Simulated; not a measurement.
def2 core potentials replace the inner electrons of Te.

Cartesian coordinates (Å):
SMILES: O[Te]C(F)(F)F
```xyz
7

O      1.8501    -0.8123    -0.6262
Te     0.6205    -1.0761     0.9367
C     -0.9479     0.2576     0.1439
F     -0.4806     1.4882    -0.0926
F     -1.4912    -0.1903    -0.9875
F     -1.9139     0.3418     1.0727
H      2.3633    -0.0089    -0.4471
```
Charge 0, multiplicity 1.

### Question
Predict the total energy, LUMO, HOMO, HOMO–LUMO gap and dipole moment from CAM-B3LYP-D3(BJ)/def2-TZVP // B3LYP-D3(BJ)/def2-SVP.

### Answer

* **total energy**: -18545.90 eV
* **LUMO**: -1.34 eV
* **HOMO**: -8.23 eV
* **HOMO–LUMO gap**: 6.89 eV
* **dipole moment**: 2.22 D
